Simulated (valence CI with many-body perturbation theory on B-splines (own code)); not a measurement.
# E1 transitions of Mc¹⁰⁸⁺

Method: configuration interaction combined with many-body perturbation theory (CI+MBPT): five valence electrons over a frozen Dirac-Fock core [He], a basis of 11 s, 11 p, 10 d, 8 f, 5 g, 2 h functions for each j, with the one-electron correlation potential Σ1 (screened to all orders), the two-electron term Σ2, the three-electron term Σ3, Breit, model QED; selected single and double excitations, second order for the rest, scaled by the run's own slope (own B-spline code, finite nucleus).

The last digits are not significant, and no measured levels were compared; by estimate large intervals hold to a few tenths of a per cent, small ones and those within an open d or f shell to about a per cent. Among the levels kept, up to 5200 cm⁻¹ of a level comes from second order outside the variational space, and about a tenth of that is noise between levels of different J, which matters for small intervals. The start configuration was taken from a lighter ion of the sequence.

Lines 151 to 200 of 600 in falling wavelength, among levels below 318970 × 10³ cm⁻¹, chosen from the strongest by gf and those to the six lowest levels. Wavelengths and rates use the calculated energies. Electric multipoles are in the length gauge, E1 and E2 with the static RPA response of the core. Weak lines are less certain than strong ones. Lines between different terms over intervals too small for the method are left out, as are lines whose strength nearly cancels. The highest levels of a list are the least certain.

Levels are named by their leading jj configuration (3d3/2^4 stands for four electrons in 3d with j = 3/2), which in mixed levels can hold well under half, so a name can repeat and another be missing. Letters in brackets count levels of one name in rising energy.

```tsv
λ vac (nm)	Upper	Lower	A (s⁻¹)	S (a.u.) with core polarisation	S without
1.315	(2s^2 2p1/2 2p3/2 3d5/2) J=5/2 [b]	(2s^2 2p1/2 2p3/2 3p3/2) J=5/2 [a]	4.46e+11	3.01e-03	3.01e-03
1.315	(2s^2 2p1/2 2p3/2 3d5/2) J=7/2 [b]	(2s^2 2p1/2 2p3/2 3p3/2) J=7/2	5.46e+11	4.90e-03	4.90e-03
1.296	(2s 2p1/2^2 2p3/2 3d5/2) J=1/2	(2s 2p1/2^2 2p3/2 3p3/2) J=3/2 [a]	5.76e+11	1.24e-03	1.24e-03
1.281	(2s^2 2p1/2 2p3/2 3d5/2) J=3/2 [b]	(2s^2 2p1/2 2p3/2 3p3/2) J=3/2 [a]	1.23e+12	5.09e-03	5.09e-03
1.280	(2s^2 2p1/2 2p3/2 3d5/2) J=3/2 [b]	(2s^2 2p1/2 2p3/2 3p3/2) J=1/2 [a]	1.95e+11	8.06e-04	8.06e-04
1.276	(2s^2 2p1/2 2p3/2 3d5/2) J=1/2	(2s^2 2p1/2 2p3/2 3p3/2) J=3/2 [a]	4.41e+11	9.03e-04	9.03e-04
1.275	(2s^2 2p1/2 2p3/2 3d5/2) J=1/2	(2s^2 2p1/2 2p3/2 3p3/2) J=1/2 [a]	8.14e+11	1.66e-03	1.66e-03
1.269	(2s^2 2p1/2^2 7p1/2) J=1/2	(2s^2 2p1/2^2 6d3/2) J=3/2	2.60e+13	5.24e-02	5.24e-02
1.264	(2s^2 2p1/2^2 7s) J=1/2	(2s^2 2p1/2^2 6p3/2) J=3/2	3.60e+13	7.19e-02	7.19e-02
1.189	(2s 2p1/2^2 2p3/2 3d5/2) J=3/2 [b]	(2s 2p1/2^2 2p3/2 3p3/2) J=1/2 [a]	1.65e+11	5.48e-04	5.48e-04
1.181	(2s 2p1/2^2 2p3/2 3d5/2) J=5/2 [b]	(2s 2p1/2^2 2p3/2 3p3/2) J=5/2 [a]	4.41e+10	2.15e-04	2.15e-04
1.137	(2s 2p1/2^2 2p3/2 3d5/2) J=3/2 [b]	(2s 2p1/2^2 2p3/2 3p3/2) J=3/2 [a]	9.92e+10	2.88e-04	2.88e-04
0.8700	(2s^2 2p1/2^2 7s) J=1/2	(2s^2 2p1/2^2 6p1/2) J=1/2	8.69e+12	5.65e-03	5.65e-03
0.8525	(2s^2 2p1/2^2 7p1/2) J=1/2	(2s^2 2p1/2^2 6s) J=1/2	1.88e+13	1.15e-02	1.15e-02
0.7602	(2s^2 2p1/2^2 4d3/2) J=3/2	(2s^2 2p1/2^2 4p1/2) J=1/2	4.53e+13	3.92e-02	3.92e-02
0.7566	(2s^2 2p1/2^2 4p3/2) J=3/2	(2s^2 2p1/2^2 4s) J=1/2	5.03e+13	4.30e-02	4.30e-02
0.7537	(2s^2 2p1/2^2 6p1/2) J=1/2	(2s^2 2p1/2^2 5d3/2) J=3/2	5.30e+13	2.24e-02	2.24e-02
0.7505	(2s^2 2p1/2^2 6s) J=1/2	(2s^2 2p1/2^2 5p3/2) J=3/2	8.06e+13	3.36e-02	3.36e-02
0.6501	(2s 2p1/2^2 2p3/2 3d5/2) J=7/2 [b]	(2s^2 2p1/2^2 5g9/2) J=9/2	1.97e+11	2.14e-04	2.14e-04
0.6442	(2s^2 2p1/2^2 6p3/2) J=3/2	(2s^2 2p1/2^2 5d5/2) J=5/2	2.18e+13	1.15e-02	1.15e-02
0.6429	(2s^2 2p1/2^2 6d3/2) J=3/2	(2s^2 2p1/2^2 5f5/2) J=5/2	1.03e+13	5.42e-03	5.42e-03
0.6355	(2s^2 2p1/2^2 6d5/2) J=5/2	(2s^2 2p1/2^2 5f7/2) J=7/2	7.39e+12	5.62e-03	5.62e-03
0.6342	(2s^2 2p1/2^2 6f5/2) J=5/2	(2s^2 2p1/2^2 5g7/2) J=7/2	2.19e+12	1.65e-03	1.65e-03
0.6326	(2s^2 2p1/2^2 6f7/2) J=7/2	(2s^2 2p1/2^2 5g9/2) J=9/2	1.75e+12	1.75e-03	1.75e-03
0.6258	(2s^2 2p1/2^2 6h9/2) J=9/2	(2s^2 2p1/2^2 5g9/2) J=9/2	5.06e+12	6.12e-03	6.12e-03
0.6208	(2s^2 2p1/2^2 6h11/2) J=11/2	(2s^2 2p1/2^2 5g9/2) J=9/2	2.32e+14	3.29e-01	3.29e-01
0.6199	(2s^2 2p1/2^2 6g7/2) J=7/2	(2s^2 2p1/2^2 5f7/2) J=7/2	5.61e+12	5.28e-03	5.28e-03
0.6127	(2s^2 2p1/2^2 6h9/2) J=9/2	(2s^2 2p1/2^2 5g7/2) J=7/2	2.31e+14	2.62e-01	2.62e-01
0.6126	(2s^2 2p1/2^2 6d5/2) J=5/2	(2s^2 2p1/2^2 5f5/2) J=5/2	2.89e+11	1.97e-04	1.97e-04
0.6124	(2s^2 2p1/2^2 6g9/2) J=9/2	(2s^2 2p1/2^2 5f7/2) J=7/2	1.56e+14	1.77e-01	1.77e-01
0.6095	(2s 2p1/2^2 2p3/2 3d5/2) J=7/2 [b]	(2s^2 2p1/2^2 5d5/2) J=5/2	7.73e+12	6.91e-03	6.91e-03
0.6079	(2s^2 2p1/2^2 6f5/2) J=5/2	(2s^2 2p1/2^2 5d5/2) J=5/2	6.75e+12	4.49e-03	4.49e-03
0.6007	(2s 2p1/2^2 2p3/2 3d5/2) J=5/2 [b]	(2s^2 2p1/2^2 5d5/2) J=5/2	3.35e+11	2.15e-04	2.15e-04
0.5981	(2s^2 2p1/2^2 6g7/2) J=7/2	(2s^2 2p1/2^2 5f5/2) J=5/2	1.53e+14	1.30e-01	1.30e-01
0.5941	(2s^2 2p1/2^2 6f7/2) J=7/2	(2s^2 2p1/2^2 5d5/2) J=5/2	9.24e+13	7.66e-02	7.66e-02
0.5934	(2s^2 2p1/2^2 6p3/2) J=3/2	(2s^2 2p1/2^2 5d3/2) J=3/2	1.63e+12	6.74e-04	6.74e-04
0.5823	(2s^2 2p1/2^2 6d3/2) J=3/2	(2s^2 2p1/2^2 5p3/2) J=3/2	1.17e+13	4.55e-03	4.55e-03
0.5625	(2s^2 2p1/2^2 6f5/2) J=5/2	(2s^2 2p1/2^2 5d3/2) J=3/2	8.63e+13	4.55e-02	4.55e-02
0.5574	(2s^2 2p1/2^2 6d5/2) J=5/2	(2s^2 2p1/2^2 5p3/2) J=3/2	5.43e+13	2.78e-02	2.78e-02
0.5563	(2s 2p1/2^2 2p3/2 3d5/2) J=5/2 [b]	(2s^2 2p1/2^2 5d3/2) J=3/2	4.44e+12	2.26e-03	2.26e-03
0.5088	(2s^2 2p1/2^2 6s) J=1/2	(2s^2 2p1/2^2 5p1/2) J=1/2	1.91e+13	2.49e-03	2.49e-03
0.4985	(2s^2 2p1/2^2 6p1/2) J=1/2	(2s^2 2p1/2^2 5s) J=1/2	4.92e+13	6.02e-03	6.02e-03
0.4255	(2s^2 2p1/2^2 6d3/2) J=3/2	(2s^2 2p1/2^2 5p1/2) J=1/2	1.07e+13	1.63e-03	1.63e-03
0.4229	(2s^2 2p1/2^2 6p3/2) J=3/2	(2s^2 2p1/2^2 5s) J=1/2	2.03e+12	3.03e-04	3.03e-04
0.4033	(2s^2 2p1/2^2 5p1/2) J=1/2	(2s^2 2p1/2^2 4d3/2) J=3/2	1.17e+14	7.55e-03	7.55e-03
0.4024	(2s^2 2p1/2^2 7p1/2) J=1/2	(2s^2 2p1/2^2 5d3/2) J=3/2	2.57e+13	1.65e-03	1.65e-03
0.4006	(2s^2 2p1/2^2 7s) J=1/2	(2s^2 2p1/2^2 5p3/2) J=3/2	4.00e+13	2.54e-03	2.54e-03
0.3998	(2s^2 2p1/2^2 5s) J=1/2	(2s^2 2p1/2^2 4p3/2) J=3/2	2.09e+14	1.32e-02	1.32e-02
0.3583	(2s^2 2p1/2 2p3/2 3d3/2) J=5/2 [b]	(2s 2p1/2^2 2p3/2 3s) J=3/2 [b]	1.60e+12	2.18e-04	2.18e-04
0.3577	(2s^2 2p1/2 2p3/2 3d3/2) J=3/2 [b]	(2s 2p1/2^2 2p3/2 3s) J=3/2 [b]	7.93e+11	7.17e-05	7.17e-05
```

Run time: the calculation behind this took 1.7 min (wall time) on one thread of Intel Xeon Platinum 8488C (Sapphire Rapids). The host was shared, so the time is rough.
